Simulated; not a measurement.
Results of a calculation; reference values are marked as such.
All-electron atom: Au3.25+ in [Xe] 4f14 5d(up 4.5, down 3.25) (fractional occupations, a model configuration). Code: a radial shooting solver on a logarithmic mesh with Libxc functionals. Model: scalar-relativistic Kohn-Sham, PBE, spin-polarised, spherical densities, point nucleus.

Radial electron density D(r) = 4 pi r^2 rho(r):

r (bohr)  D(r) (e/bohr)   spin D(r)
0.001717          22.49  -0.0000734
0.001967          26.98  -0.0000876
0.002272          32.50   -0.000105
0.002623          38.86   -0.000124
0.00303           46.07   -0.000146
0.003471          53.60   -0.000169
0.004009          62.23   -0.000194
0.00463           71.31   -0.000219
0.005304          79.99   -0.000243
0.006126          88.86   -0.000268
0.007074          96.84   -0.000290
0.008105          103.0   -0.000308
0.00936           107.5   -0.000324
0.01081           109.5   -0.000339
0.01238           109.0   -0.000351
0.0143            106.3   -0.000358
0.01652           102.2   -0.000344
0.01892           98.65   -0.000271
0.02186           97.03  -0.0000333
0.02524           99.44    0.000570
0.02892           106.3     0.00181
0.0334            118.0     0.00439
0.03857           131.7     0.00917
0.04419           142.7      0.0167
0.05103           148.2      0.0289
0.05894           144.9      0.0463
0.06807           134.3      0.0681
0.07798           122.5      0.0902
0.09006           115.4       0.110
0.104             118.2       0.117
0.1192            127.9       0.105
0.1376            136.9      0.0723
0.1589            134.4      0.0278
0.1821            118.6    -0.00380
0.2103            95.04    0.000760
0.2429            78.07      0.0587
0.2782            75.66       0.146
0.3213            83.52       0.225
0.3711            89.55       0.231
0.4252            84.60       0.155
0.491             68.43      0.0387
0.5671            49.01     -0.0145
0.6497            34.79      0.0748
0.7503            26.43       0.333
0.8665            22.58       0.683
0.9927            19.90       0.975
1.147             16.33        1.13
1.324             12.09        1.08
1.529             8.022       0.871
1.752             4.943       0.614
2.023             2.664       0.362
2.337             1.273       0.180
2.677            0.5560      0.0782
3.092            0.1951      0.0265
3.571           0.05506     0.00706
4.091           0.01307     0.00154
4.724          0.002110    0.000221

D(r) has 4 maxima, at r = 0.0113, 0.0519, 0.144, 0.374 bohr, and minima at 0.0217, 0.0930, 0.265 bohr, inside which lie 1.88, 11.00, 29.94 electrons.

Cost: the run behind this needed 0.39 s of wall time on one thread (processor not recorded).
